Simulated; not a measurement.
Reactions of CH4F2SSi, SMILES `FC[SiH](F)S`.

Gas-phase electronic energies from the program, PBE0-D4/def2-TZVP geometries. CCSD(T)/CBS adds triple-zeta CCSD(T) − MP2 to the extrapolated MP2 energy (def2 sets, frozen cores). This one scheme is used for every species. DFT in def2-TZVPP. B3LYP here is the variant with VWN-RPA as its local correlation; programs differ in this. Elements past krypton have def2 core potentials. For I outer-core shells are correlated without core-valence functions, which leaves a few kJ/mol of doubt a bond. One conformer a species, not always the lowest.

| reaction | B2PLYP (kcal/mol) | ωB97X-V (kcal/mol) | B3LYP-D4 (kcal/mol) | MP2/CBS(def2) (kcal/mol) | CCSD(T)/CBS(def2) (kcal/mol) |
| --- | --- | --- | --- | --- | --- |
| `FC[SiH](F)S` + H–F → `FC[SiH](F)F` + H₂S | -21.9 | -20.5 | -20.7 | -18.5 | -19.7 |
| `FC[SiH](F)S` + H₂ → `FC[SiH2]F` + H₂S | 10.7 | 11.6 | 11.9 | 14.3 | 12.2 |
| `FC[SiH](F)S` + H–F → `F[SiH](F)S` + `CF` | -41.0 | -39.1 | -39.3 | -39.1 | -38.9 |
| `FC[SiH](F)S` → `F[SiH2]C(F)S` | 25.4 | 25.3 | 25.1 | 26.1 | 25.5 |
| `FC[SiH](F)S` + SiH₄ → `FC[SiH]([SiH3])S` + H–F | 36.8 | 35.0 | 34.7 | 34.3 | 33.5 |
| `FC[SiH](F)S` + CH₃OH → `CO[SiH](F)S` + `CF` | -31.2 | -29.9 | -30.4 | -31.4 | -30.6 |
| `FC[SiH](F)S` + NH₃ → `N[SiH](F)CF` + H₂S | -2.1 | -1.7 | -1.7 | -0.7 | -1.3 |
| `FC[SiH](F)S` + HI → `F[SiH](S)I` + `CF` | -23.5 | -22.6 | -23.2 | -27.4 | -24.5 |
| `FC[SiH](F)S` + `CCCCCCl` → `FC[SiH](F)Cl` + `CCCCCS` | -10.3 | -10.3 | -10.3 | -11.4 | -10.6 |
| `FC[SiH](F)S` + HCl → `FC[SiH](F)Cl` + H₂S | -9.9 | -9.4 | -9.4 | -9.3 | -9.2 |

Largest T1 diagnostic: 0.012, for `F[SiH2]C(F)S`.

Wall-clock times of runs on species here (2 to 18 atoms): PBE0-D4/def2-TZVPP single point (21 runs), 0.05 to 4.4 s each on 2 to 4 threads, plus one NVIDIA H100 GPU for 2 of the runs; PBE0-D4/def2-TZVP vibrational analysis (17 runs), 0.15 s to 3.3 min each on 2 to 4 threads. They ran on various AMD EPYC, Arm Neoverse and Intel Xeon processors (where recorded). Some hosts and some GPUs were shared, and the program was a development build.
